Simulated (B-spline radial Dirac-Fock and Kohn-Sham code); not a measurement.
X-ray scattering factor of Cm¹⁸⁺

System: curium as Cm¹⁸⁺, [Xe] 4f14 5d10.

Input file task.json (cfg lists n, l and occupation; rrms is the nuclear radius in fm):

```json
{"items": [{
  "Z": 96,
  "q": 18,
  "cfg": [[1, 0, 2], [2, 0, 2], [2, 1, 6], [3, 0, 2], [3, 1, 6], [3, 2, 10], [4, 0, 2], [4, 1, 6], [4, 2, 10], [4, 3, 14], [5, 0, 2], [5, 1, 6], [5, 2, 10]],
  "A": 247,
  "rrms": 5.8153,
  "do": ["scatter"],
  "s": [0.0, 0.05, 0.06, 0.07, 0.09, 0.11, 0.14, 0.18, 0.23, 0.28, 0.36, 0.45, 0.57, 0.72, 0.9, 1.13, 1.43, 1.79, 2.26, 2.84, 3.58, 4.5, 5.67],
  "pz": [0, 0.1, 0.2, 0.3, 0.4, 0.5, 0.6, 0.8, 1.0, 1.2, 1.4, 1.6, 1.8, 2.0, 2.5, 3.0, 4.0, 5.0, 7.0, 10.0, 15.0, 20.0, 30.0, 40.0, 60.0, 100.0],
  "hv_scatter": [1000, 2000, 5000, 8047.8, 10000, 17479.3, 20000, 50000]
}]}
```

Run with: `python xray_run.py task.json out`

Method: Dirac-Fock orbitals of the configuration average with a finite nucleus. Computed with a B-spline atomic structure program. f₀ is the Fourier transform of the spherical electron density, S the Waller-Hartree incoherent function, and s = sin θ/λ. The electron scattering factor follows from the Mott-Bethe formula f_e = 0.023934 Å⁻¹·(Z − f₀)/s².

```tsv
s (Å⁻¹)	f₀	S	f_e (Å)
0	78.000	0.000	–
0.05	77.733	0.221	174.885
0.06	77.616	0.318	122.226
0.07	77.478	0.431	90.472
0.09	77.140	0.706	55.727
0.11	76.723	1.042	38.130
0.14	75.953	1.653	24.480
0.18	74.674	2.637	15.753
0.23	72.718	4.079	10.534
0.28	70.432	5.677	7.805
0.36	66.288	8.375	5.487
0.45	61.265	11.416	4.105
0.57	54.634	15.323	3.047
0.72	47.296	19.995	2.249
0.9	40.360	25.263	1.644
1.13	33.848	31.074	1.165
1.43	27.441	36.936	0.802
1.79	21.531	42.401	0.556
2.26	16.588	48.354	0.372
2.84	13.496	54.396	0.245
3.58	10.931	59.957	0.159
4.5	8.121	64.344	0.104
5.67	5.856	67.948	0.067
```

f₀ starts at the number of electrons, 78, and has fallen to half at s ≈ 0.95 Å⁻¹. The sum of ⟨r²⟩ over the electrons is 14.56 bohr². For an ion f_e diverges as s goes to zero, because of the net charge.
